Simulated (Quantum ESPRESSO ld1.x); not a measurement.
The numbers below are computed, except where a source is named.
Md35+, configuration [Kr] 4d10 4f14 5s2 5p4. Code: ld1.x of Quantum ESPRESSO 7.5. Model: Dirac Kohn-Sham, relativistic LDA (MacDonald-Vosko exchange, VWN5 correlation), spin-unpolarised, spherical densities, point nucleus; open shells fill j = l - 1/2 first.

Unscreened Slater integrals over Kohn-Sham orbitals (cm^-1). Large and small components are both included. Empty in this configuration: 5d3/2.

\begin{tabular}{lr}
integral & value \\ \hline
F0(5p3/2,5p3/2) & 336340 \\
F2(5p3/2,5p3/2) & 179900 \\
F0(5p3/2,5p1/2) & 351910 \\
G2(5p3/2,5p1/2) & 172610 \\
F0(5p3/2,5s1/2) & 354110 \\
G1(5p3/2,5s1/2) & 221810 \\
F0(5p3/2,4f7/2) & 411780 \\
F2(5p3/2,4f7/2) & 135060 \\
G2(5p3/2,4f7/2) & 38910 \\
G4(5p3/2,4f7/2) & 37362 \\
F0(5p3/2,5d3/2) & 331660 \\
F2(5p3/2,5d3/2) & 175490 \\
G1(5p3/2,5d3/2) & 222420 \\
G3(5p3/2,5d3/2) & 142710 \\
F0(5p1/2,5p1/2) & 371600 \\
F0(5p1/2,5s1/2) & 374290 \\
G1(5p1/2,5s1/2) & 257150 \\
F0(5p1/2,4f7/2) & 445970 \\
G4(5p1/2,4f7/2) & 48522 \\
F0(5p1/2,5d3/2) & 346480 \\
G1(5p1/2,5d3/2) & 216310 \\
F0(5s1/2,5s1/2) & 377120 \\
F0(5s1/2,4f7/2) & 450700 \\
G3(5s1/2,4f7/2) & 52510 \\
F0(5s1/2,5d3/2) & 348540 \\
G2(5s1/2,5d3/2) & 166840 \\
F0(4f7/2,4f7/2) & 678160 \\
F2(4f7/2,4f7/2) & 356810 \\
F4(4f7/2,4f7/2) & 232180 \\
F6(4f7/2,4f7/2) & 169650 \\
F0(4f7/2,5d3/2) & 404610 \\
F2(4f7/2,5d3/2) & 129080 \\
G3(4f7/2,5d3/2) & 40100 \\
G5(4f7/2,5d3/2) & 34211 \\
F0(5d3/2,5d3/2) & 327400 \\
F2(5d3/2,5d3/2) & 172170 \\
\end{tabular}

Cost: the calculation behind this needed 0.88 s of wall time on one thread of Intel Xeon at 2.6 GHz. The host was shared with other jobs, which can slow a run.
